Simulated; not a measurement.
Polarisabilities and homonuclear dispersion coefficients (atomic units). Code: a radial shooting solver on a logarithmic mesh with Libxc functionals. Model: scalar-relativistic Kohn-Sham, LDA (Slater exchange, Perdew-Wang correlation), spin-unpolarised, spherical densities, finite nucleus; Fermi nuclear charge, rms radius of each element as measured or else 0.836 A^(1/3) + 0.57 fm. Response by self-consistent Sternheimer equations with the Hartree and adiabatic LDA kernel, the relativistic mass of each level held fixed and spin-orbit coupling left out. For heavy and open-shell atoms this level of theory can miss by tens of per cent. "Uncoupled" leaves out the induced potential. Quadrupole and octupole values are given only where no p, d or f shell is open.

species  configuration  alpha1 (bohr^3)  alpha1, uncoupled  alpha2 (bohr^5)  alpha3 (bohr^7)      C6      C8  recommended alpha1
He+                1s1           0.3652             0.3697           0.3854            1.027  0.1471  0.8744                   -
Sc+       [Ar] 3d1 4s1            52.26              74.38                -                -   340.5       -                   -
No       [Rn] 5f14 7s2            101.3              175.0             1920            39820    1337  124000           110 +/- 6
Am        [Rn] 5f7 7s2            132.4              286.2                -                -       -       -          131 +/- 25
Rb+               [Kr]            9.461              14.84            38.43            335.1   57.59    1278                   -
Ta3+     [Xe] 4f14 5d2            7.473              11.05                -                -   36.98       -                   -
Cl        [Ne] 3s2 3p5            15.87              23.81                -                -   101.1       -        14.6 +/- 0.1

Recommended values: Schwerdtfeger and Nagle, table of static dipole polarisabilities (2023 update), measured or computed.

Beside tabulated values, note that spin-unpolarised runs miss the spin-polarisation part of the exchange energy of open shells.

Cost: 7 timed runs behind this needed 0.11 to 2.2 s of wall time each (median 0.83 s), on one thread (processor not recorded).
